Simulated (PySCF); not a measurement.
## SnAt and its ions

UHF-CCSD(T); PySCF, scalar-relativistic core potentials, basis sets Sn cc-pVDZ-PP with ECP28, At cc-pVDZ-PP with ECP60. Neutral (UHF): doublet (π ↑), Re = 2.852 Å, ωe = 166 cm⁻¹, De = 2.39 eV.

SnAt⁺ (RHF): singlet (closed shell), Re = 2.719 Å, ωe = 204 cm⁻¹. The energies at the minima are -474.94508 hartree for SnAt and -474.70573 for SnAt⁺.

Question: Work out the adiabatic ionisation energy, without and with harmonic zero-point energies (1 hartree = 27.2114 eV, 1 eV = 8065.5 cm⁻¹), and the change of the bond length.

Answer: At CCSD(T): 0.23935 hartree = 6.513 eV between the minima; the zero-point term (204.0 − 166.0)/2 cm⁻¹ = +0.002 eV makes it 6.515 eV. Re changes by -13.3 pm against the neutral. The electron leaves a π orbital, and the shorter bond of the ion fits an antibonding orbital, or a change in how ionic the bond is.

Correlated steps freeze 8 core orbitals. Correlated levels converge slowly with the basis: in double zeta they bind strong bonds too weakly, by up to about 1 eV, and carry superposition errors of some tenths. These are scalar-relativistic numbers at best; spin–orbit coupling would shift them, the dissociation energy most. States were picked by a PBE0 search and need not be the measured ground states.

Neutral and ion stand on different kinds of reference determinant, which adds to the error of the difference.
